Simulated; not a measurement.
The numbers below are computed, except where a source is named.
Species: Bh VIII. Configuration: [Hg] 5f14 6p5 7p1 (not the ground configuration).

Level of theory: scalar-relativistic Kohn-Sham, LDA (Slater exchange, Perdew-Wang correlation), spin-polarised, spherical densities, finite nucleus; open shells are filled with parallel spins first (spin-orbit coupling, left out, can overturn this in heavy ions); Fermi nuclear charge, rms radius 5.97 fm (estimated from 0.836 A^(1/3) + 0.57 fm) (a radial shooting solver on a logarithmic mesh with Libxc functionals).

Energy parts (hartree):
part                        energy
total                  -41447.4965
kinetic                 52841.6925
electron-nucleus      -108329.8831
Hartree                 14643.1363
exchange-correlation     -602.4422

Orbitals (lengths in bohr, moments of r in powers of bohr; <r^-3> diverges for s and p1/2):
orbital  occ.  eigenvalue (hartree)  <r^-3>
1s up       1             -6241.481       -
1s down     1             -6241.477       -
2s up       1             -1245.427       -
2s down     1             -1245.424       -
2p up       3             -966.5911   93170
2p down     3             -966.5882   93170
3s up       1             -331.8178       -
3s down     1             -331.8157       -
3p up       3             -256.8651   24030
3p down     3             -256.8628   24030
3d up       5             -206.6933    2257
3d down     5             -206.6911    2257
4s up       1             -94.56974       -
4s down     1             -94.56662       -
4p up       3             -70.25705    6826
4p down     3             -70.25373    6826
4d up       5             -51.15323   600.4
4d down     5             -51.14976   600.4
4f up       7             -32.72125   140.4
4f down     7             -32.71796   140.4
5s up       1             -25.84195       -
5s down     1             -25.83594       -
5p up       3             -17.83780    1884
5p down     3             -17.83151    1884
5d up       5             -11.04188   143.0
5d down     5             -11.03321   143.1
5f up       7              -4.79816   22.16
5f down     7              -4.78158   22.28
6s up       1              -7.02558       -
6s down     1              -6.99575       -
6p up       3              -4.93398   369.7
6p down     2              -4.89663   371.6
7p up       1              -2.25893   102.8
7p down     0              -2.19886   102.6

The highest occupied level is 7p up at -61.469 eV. Summed over all electrons, <r^2> = 39.37 bohr^2, which gives a Langevin (diamagnetic) susceptibility term of -31.2 x 10^-6 cm^3/mol. The spin density at the nucleus is -41.15 e/bohr^3 (1s -8.35, 2s 2.83, 3s 2.43, 4s 0.05, 5s 0.91, 6s -39.03). Spin moment in Bohr magnetons: 2. The electron density at the nucleus is 2.554e+07 e/bohr^3 (large components only). The density falls to 0.001 e/bohr^3 at r = 3.59 bohr.

Timing: the calculation behind this needed 0.35 s of wall time on one thread (processor not recorded).
